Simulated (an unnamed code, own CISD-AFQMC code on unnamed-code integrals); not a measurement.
C3H7N, SMILES `C=CNC` (C–C–N–C torsion 152°) (charge 0, multiplicity 1).

Cartesian coordinates (Å):
```xyz
11

C     -1.1350    -0.7013    -1.4830
C     -0.5129    -0.5753    -0.3094
N      0.6551     0.1071    -0.0618
C      0.8771     0.6727     1.2459
H     -0.7794    -0.2044    -2.3792
H     -2.0071    -1.3327    -1.5708
H     -0.9055    -1.0839     0.5683
H      0.9631     0.6887    -0.8258
H      0.6957    -0.0918     2.0048
H      0.2313     1.5330     1.4721
H      1.9176     0.9879     1.3389
```
Charge 0, spin multiplicity 1.

Frozen-core correlation energies in cc-pVDZ at a geometry from PBE0-D3(BJ)/def2-TZVP, on an HF energy of -172.10721 Ha (<S^2> = 0.00). Wave-function levels are from the unnamed code, the walk from an own CISD-AFQMC code on the unnamed code integrals (time step 0.005/Ha, trial state from CCSD amplitudes, largest double 0.05).

```
level    correlation energy (mHa)
-------  ------------------------
MP2                        -583.6
CCSD                       -631.0
CCSD(T)                    -651.0
```

Q: What correlation energy does phaseless AFQMC give, and where does it lie among these levels?

A: -652.5 ± 0.4 mHa (one standard error). AFQMC minus each level: MP2 -69.0 mHa, CCSD -21.5 mHa, CCSD(T) -1.5 mHa.
